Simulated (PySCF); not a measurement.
# [La(MeCOO)]2+ at several levels of theory

Computed with PySCF 2.14.0 (density fitting, no spin-orbit coupling) at the geometry relaxed with TPSS:

```xyz
8
[La(MeCOO)]2+ (singlet)
La    0.0170    0.0000   -0.6331
O     1.0911    0.0000    1.3418
O    -1.1038    0.0000    1.3226
C    -0.0151    0.0000    2.0569
C    -0.0251    0.0000    3.5240
H    -1.0521    0.0000    3.9151
H     0.5440   -0.8816    3.8852
H     0.5440    0.8816    3.8852
```

| level | basis | state | HOMO (eV) | gap (eV) | charge on La1 (e) | population of f-type functions on La1 (polarisation alone where 4f lies in the core) | dipole about the centre of mass (D) | largest force component (eV/Å) |
| --- | --- | --- | --- | --- | --- | --- | --- | --- |
| TPSS | La lcecp-1-SVP with ECP46, O def2-SVP, C def2-SVP, H def2-SVP | singlet | -17.27 | 4.10 | 1.92 | 0.06 | 3.14 | 0.02 |
| B3LYP | the same | singlet | -18.48 | 5.60 | 1.95 | 0.06 | 3.52 | 0.64 |
| TPSS | La lcecp-1-TZVP with ECP46, O def2-TZVP, C def2-TZVP, H def2-TZVP | singlet | -17.17 | 4.16 | 2.03 | 0.08 | 3.10 | 0.64 |
| TPSS | La x2c-SVPall, O x2c-SVPall, C x2c-SVPall, H x2c-SVPall | singlet | -17.37 | 4.09 | 1.88 | 0.17 | 3.04 | 1.28 |

In the lcecp rows the 4f levels are missing from HOMO and gap, and the state counts the valence alone.

Charges are Mulliken's, which hang on the basis. The relaxation used the grid (50, 194), these runs (75, 302) or, all-electron (x2c bases, spin-free X2C Hamiltonian), (99, 590).

Question: A further run in the first row's basis gives HOMO (eV) -17.32, gap (eV) 3.95, charge on La1 (e) 1.88, population of f-type functions on La1 (polarisation alone where 4f lies in the core) 0.06, dipole about the centre of mass (D) 2.86, largest force component (eV/Å) 0.35. Which level was it?
A. BP86
B. PBE0
C. HF

Answer: A. The others give HOMO -18.77 eV (PBE0); -22.58 eV (HF).

In the first row's basis the gap widens with exact exchange: 4.0 to 4.1 eV for BP86, TPSS (none); 5.6 to 6.2 eV for B3LYP, PBE0 (a fixed share); 12.9 eV for Hartree–Fock (rising or full at long range).

No frequency check is given that shows the relaxed geometry to be a minimum.

Run times: 7 timed runs behind this (inputs of 8 atoms) needed 4.4 to 78 s of wall time each (median 10 s), on 2 threads of Arm Neoverse N1. The hosts were shared with other jobs, which can slow a run.
